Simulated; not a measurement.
Coupled-cluster diagnostics for Cu(AsH3)(vinyl) (C₂H₆AsCu).

Geometry of the singlet (PBE0-D4/def2-SVP):

```xyz
10

Cu    0.270    0.230    0.068
As    1.906    0.367   -1.572
H     2.776   -0.831   -1.882
H     3.026    1.376   -1.457
H     1.526    0.685   -3.001
C    -1.070    0.119    1.418
C    -2.162   -0.662    1.376
H    -0.981    0.730    2.333
H    -2.384   -1.326    0.531
H    -2.907   -0.688    2.186
```

Correlated methods freeze 20 core orbitals; core or outer-core shells of As are correlated, in sets that lack core-valence functions.

**Question.** Estimate the CCSD(T) correlation energy, the shares of MP2 and (T), T1 and the reference's ⟨S²⟩ for: charge 0, singlet, own geometry in def2-TZVP; and the rough time on 4 threads of Arm Neoverse V2 on a shared host.

**Answer.** 
```json
{"state": "charge 0, singlet, own geometry", "basis": "def2-TZVP", "correlation (eV)": "-29.296", "MP2 share (%)": "99.0", "(T) share (%)": "4.2", "T1": "0.022", "⟨S²⟩ (pure)": "0.00 (0.00)", "wall time": "81 s", "remarks": "test for broken spin undecided"}
```
Customary marks for T1 are 0.02 (closed shells), 0.045 (open shells) and about 0.05 (3d metals). T1 exceeds 0.02 in 1 of 1 rows and 0.045 in 0; the higher it lies, the less the single-reference result can be trusted.
